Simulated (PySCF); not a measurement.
Shieldings and the share of exact exchange

Molecule: `[PH2][GeH3]`, GeH5P.

Numbering as in the mapped SMILES `[PH2:1][GeH3:2]` (H(Xn): hydrogen on atom n).

GIAO shieldings (ppm, equivalent atoms averaged) in PySCF on the PBE0-D3(BJ)/def2-SVP geometry, basis pcSseg-2, gas phase, non-relativistic:

| functional | exact exchange (%) | σ(Ge2) |
| --- | --- | --- |
| BLYP | 0 | 1500.2 |
| BP86 | 0 | 1520.3 |
| PBE | 0 | 1533.3 |
| B3LYP | 20 | 1544.1 |
| mPW1PW91 | 25 | 1576.3 |
| BHandHLYP | 50 | 1607.2 |
| HF | 100 | 1705.9 |

**Question.** Fit each shielding as a line in the percentage of exact exchange.

**Answer.** σ(Ge2) = 1517.4 + 1.87 x (rms 10.9 ppm). The functionals also differ in their semilocal parts, which the line can't hold; Hartree–Fock has no correlation at all.

**Question.** What does the line predict for PBE0 (25 %), and what does the run give?

**Answer.** σ(Ge2): 1564.2 predicted, 1585.1 computed ppm.

Timing: 8 timed runs behind this (inputs of 7 atoms) needed 6.5 to 14 s of wall time each (median 9.9 s), on one thread of Arm Neoverse V1. The hosts were shared with other jobs, which can slow a run.
